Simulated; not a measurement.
Geometry (Å), basis cc-pVQZ:
```xyz
17

C      2.63375     0.00260    -0.52504
C      1.14168     0.31490    -0.63146
C      0.29659    -0.38935     0.43612
C     -1.19205    -0.07325     0.33044
C     -1.61628     1.04094     1.04788
C     -1.92059    -0.91134    -0.50797
H      3.03066     0.30758     0.44876
H      3.21766     0.51516    -1.29669
H      2.81881    -1.07167    -0.62775
H      0.76760     0.02186    -1.61598
H      0.97811     1.39236    -0.54465
H      0.45123    -1.47153     0.34662
H      0.66681    -0.09469     1.42556
H     -2.63924     1.39938     0.99578
H     -0.92807     1.59275     1.67801
H     -1.44915    -1.75575    -0.99785
H     -2.97301    -0.74241    -0.71167
```

Output of a run of the program:

```
WARN dft: RAYON_NUM_THREADS=12 ignored (pool sized by the plan → 12); use --threads N
Functional definition: PBE
integrals: 8.07 GiB planned
3808 factors; integrals over basis functions are off by at most 1.0e-3 eV
0.85 GiB of the device are held for the grids
9.25 GiB of device memory are held for the factors and their scratch space
mean field: 10.59 GiB planned
mean field evaluation 1: about -6376.2215 eV, gradient 8.4e1 eV
mean field evaluation 2: about -6376.2136 eV, gradient 8.4e1 eV
mean field evaluation 4: about -6390.0591 eV, gradient 3.7e1 eV
mean field evaluation 8: about -6394.0485 eV, gradient 4.6e-1 eV
mean field evaluation 16: about -6394.0498 eV, gradient 1.5e-3 eV
mean field evaluation 32: about -6331.1425 eV, gradient 9.7e1 eV
mean field evaluation 64: about -6385.6623 eV, gradient 1.4e1 eV
mean field -6394.04984343 eV, -234.9769977036 hartree, gradient 2.9e-6 eV, S^2 0.000000; 3 other end points of the search recorded, 0 dependent functions left out
6 core orbitals not correlated
reference -6355.54409160 eV, -233.5619374236 hartree; 18, 18 occupied and 636, 636 virtual orbitals, 3808 factors
Total energy: -6406.53943960 eV, -235.4359818971 hartree
```

### Question
Write an input that produces this run.

### Answer
This is not unique; one that fits is 
Input:
```yaml
crystal:
  periodic: [false, false, false]
  atoms:
    - {symbol: C, position_ang: [2.63374915, 0.00260165, -0.52504426]}
    - {symbol: C, position_ang: [1.14168075, 0.31489507, -0.63145777]}
    - {symbol: C, position_ang: [0.29658534, -0.38935146, 0.43612118]}
    - {symbol: C, position_ang: [-1.19204730, -0.07325186, 0.33044447]}
    - {symbol: C, position_ang: [-1.61627854, 1.04093550, 1.04788325]}
    - {symbol: C, position_ang: [-1.92059094, -0.91133522, -0.50797020]}
    - {symbol: H, position_ang: [3.03066208, 0.30758182, 0.44875890]}
    - {symbol: H, position_ang: [3.21766414, 0.51515787, -1.29669235]}
    - {symbol: H, position_ang: [2.81880605, -1.07166530, -0.62774749]}
    - {symbol: H, position_ang: [0.76759569, 0.02186269, -1.61597562]}
    - {symbol: H, position_ang: [0.97811399, 1.39235768, -0.54465482]}
    - {symbol: H, position_ang: [0.45122721, -1.47153454, 0.34661841]}
    - {symbol: H, position_ang: [0.66680733, -0.09468878, 1.42555719]}
    - {symbol: H, position_ang: [-2.63923637, 1.39938192, 0.99577957]}
    - {symbol: H, position_ang: [-0.92807053, 1.59275152, 1.67801403]}
    - {symbol: H, position_ang: [-1.44915477, -1.75575468, -0.99785037]}
    - {symbol: H, position_ang: [-2.97300578, -0.74241249, -0.71166741]}
basis:
  gaussian:
    orbitals: cc-pVQZ
hamiltonian:
  xc: pbe
total_charge: -1
magnetization: {spin_polarized: false}
correlation: {method: rpa, electrons: outside_noble_gas}
```
